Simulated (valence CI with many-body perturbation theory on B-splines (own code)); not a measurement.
Bh XXVI: key properties

Method: valence CI with perturbative core correlation (CI+MBPT): four valence electrons over a frozen Dirac-Fock core [Xe] 4f14 5d10, a basis of 7 s, 7 p, 7 d, 7 f, 4 g, 2 h functions for each j, with the one-electron correlation potential Σ1, the two-electron term Σ2, the three-electron term Σ3, Breit, model QED; selected CI, second order for the rest, scaled by the run's own slope (own B-spline code, finite nucleus).

No measured levels were compared; by estimate terms of the open shell hold to a few per cent of their energy, and close levels can change places; configurations with another count of f electrons can be misplaced by thousands of cm⁻¹. The start configuration was taken from a lighter ion of the sequence.

Levels are named by their leading jj configuration (3d3/2^4 stands for four electrons in 3d with j = 3/2), which in mixed levels can hold well under half, so a name can repeat and another be missing.

Rates and lifetimes use the calculated energies. Strong lines usually hold to 10 to 20 %, long lifetimes can be off by a factor of two.

Problem. What is the ground level?

Solution. (5f5/2^2 6s^2) J=4, composition 80 % 5f2 6s2 3H + 16 % 5f2 6s2 1G, g = 0.839.

Problem. What is the ionisation energy?

Solution. 623.24 eV.

Problem. How well does LS coupling describe the low levels?

Solution. Among the lowest 20 levels the leading LS term, summed over configurations, holds 58 % on average. For single configurations the figures are 57 % in LS and 91 % in jj coupling. Terms mix most in the J = 2 level at 5.383 eV, where the leading one holds 29 %.

Problem. Name the longest-lived excited levels whose lifetime is computed, and their main decay.

Solution. (5f5/2^2 6s^2) J=2 at 1.677 eV lives 598 s, mostly by E2 to (5f5/2^2 6s^2) J=4; (5f5/2^2 5f7/2 6s) J=8 at 11.258 eV lives 19.3 ms, mostly by M1 to (5f5/2^2 5f7/2 6s) J=7.

Problem. Where does the other parity begin?

Solution. At (5f5/2^3 6s) J=4, 1.561 eV.

The run behind this took 8.8 min of wall time on one thread of Intel Xeon at 2.3 GHz. The host was shared, so the time is rough.
